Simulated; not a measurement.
All-electron atom: the curium ion Cm4+ in [Rn] 5f6. All-electron calculation, scalar-relativistic Kohn-Sham, r2SCAN, spin-polarised, spherical densities, finite nucleus; open shells are filled with parallel spins first (spin-orbit coupling, left out, can overturn this in heavy ions); meta-GGA in the generalised Kohn-Sham scheme; Fermi nuclear charge, rms radius 5.8153 fm. Program: a radial shooting solver on a logarithmic mesh with Libxc functionals.

Normalised radial functions P(r) = r R(r), r in bohr:

```
   r/bohr * 5d up, o 6s down, + 6p down (the largest magnitude, 1.3, reaches the edge; | marks zero, & curves that meet)
 0.002241                             & o
 0.003014                             &  o
 0.004019                             &  o
 0.005404                             *+ o
 0.007208                             *+ o
 0.009613                             * &
  0.01292                             |&+
  0.01724                            o|* +
  0.02318                          o  | * +
  0.03091                         o   |   &
  0.04156                         o   |  +  *
  0.05543                            o+        *
  0.07452                          +  |   o      *
   0.0994                        +    |     o   *
   0.1326                          +  |  o*
   0.1782                      *  o   | +
   0.2377              *      o       |      +
   0.3196                  *        o |   +
   0.4263                        +    |   *     o
   0.5731                   +         |         o           *
   0.7644                         o+  |                          *
    1.028          o                  |          +       *
    1.371        o                    |        *         +
    1.828                o            |  *             +
    2.458                        o    *        +
    3.278                            o*  +
    4.408                             &
```

5d up: eigenvalue -166.16 eV, 2 radial nodes at r = 0.147, 0.399 bohr, <r> = 0.804 bohr, 90 % of the charge inside 1.17 bohr. 6s down: eigenvalue -93.439 eV, 5 radial nodes at r = 0.0142, 0.0591, 0.152, 0.333, 0.716 bohr, <r> = 1.34 bohr, 90 % of the charge inside 1.90 bohr. 6p down: eigenvalue -62.302 eV, 4 radial nodes at r = 0.0562, 0.159, 0.364, 0.815 bohr, <r> = 1.62 bohr, 90 % of the charge inside 2.31 bohr.

Time and hardware: the run behind this took 0.31 s (wall time) on one thread (processor not recorded).
